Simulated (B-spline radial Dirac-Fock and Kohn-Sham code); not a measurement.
# Binding energies of No⁹⁶⁺

System: nobelium as No⁹⁶⁺, configuration [He] 2s2 2p2; nuclear rms radius 5.8989 fm (A = 259).

Model: Dirac-Fock (average of configuration) total-energy differences with a finite nucleus, the Breit interaction including its frequency dependence, and self-energy and vacuum-polarisation corrections. Program: a radial B-spline solver. Correlation and solid-state effects are left out. Energies are counted from the vacuum level.

All terms are in eV, carry their sign (relaxation lowers the binding energy) and add up to the binding energy; ⟨r⟩ is the mean radius of the orbital in the initial state.

```csv
subshell,−ε (Koopmans),relaxation,Gaunt,retardation,QED,binding energy,⟨r⟩ (bohr)
K (1s),163878.7,-16.27,-594.34,25.46,-376.86,162916.7,0.012
L1 (2s),41212.7,-1.56,-76.85,6.16,-71.43,41069.0,0.047
"L2,3 (2p)",36131.6,-1.58,-84.97,19.94,-12.04,36052.9,0.048
```

For the deepest level, K (1s), the Breit terms make up -0.349 % of the binding energy, QED -0.231 % and orbital relaxation -0.010 %.

Going to the tabulated ground configuration of the next ion removes an electron from L2,3 (2p), computed at 36052.9 eV. NIST lists 40500 ± 400 eV as the ionisation energy of this species (theoretical), +4447.07 eV from the computed value. Where a p, d or f shell is open in either ion the computed value averages over both j values and all terms, while the table refers to the lowest levels; that difference holds spin-orbit splitting (largest in heavy or highly charged ions), term energies where several electrons share open shells, and correlation, and it can reach 10 % or more.
